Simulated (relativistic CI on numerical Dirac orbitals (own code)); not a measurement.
**Radial parameters of Ts XXVI**

These numbers are calculated, not measured: Dirac-Coulomb-Breit CI, separate exchange-only KLI orbitals for each configuration, model QED, unscaled Slater integrals (own radial code, finite nucleus).

Slater integrals F^k, G^k are unscaled and averaged over j, outside the closed core [Xe] 4f14 5d10 6p6; ζ comes from projecting the Hamiltonian with its Breit term on Σ l·s of the shell.

- 5f⁶6s²: F^2(5f,5f) = 179770, F^4(5f,5f) = 122210, F^6(5f,5f) = 91993, ζ(5f) = 24944 cm⁻¹; <r>(5f) = 0.5675, <r^2>(5f) = 0.3667 (bohr units).
- 5f⁸: F^2(5f,5f) = 178600, F^4(5f,5f) = 121370, F^6(5f,5f) = 91329, ζ(5f) = 24473 cm⁻¹; <r>(5f) = 0.5714, <r^2>(5f) = 0.3718 (bohr units).
- 5f⁷6s: F^2(5f,5f) = 179190, F^4(5f,5f) = 121790, F^6(5f,5f) = 91661, ζ(5f) = 24708, G^3(5f,6s) = 67751 cm⁻¹; <r>(5f) = 0.5694, <r^2>(5f) = 0.3693, <r>(6s) = 0.7507, <r^2>(6s) = 0.6252 (bohr units).

Averages of the first 6 configurations, taken without configuration mixing, which lowers the lowest level and can move excited configurations by several eV; other configurations of the list can lie among them:

| Configuration | Parity | States | Average energy above the lowest level (eV) |
| --- | --- | --- | --- |
| 5f⁶6s² | even | 3003 | 44.4 |
| 5f⁸ | even | 3003 | 111.3 |
| 5f⁷6s | odd | 6864 | 76.4 |
| 5f⁷7s | odd | 6864 | 397.5 |
| 5f⁴6s²7s² | even | 1001 | 641.3 |
| 5f⁶7s² | even | 3003 | 694.5 |

Timing: the calculation behind this took 1.4 s of wall time on one thread (processor not recorded).
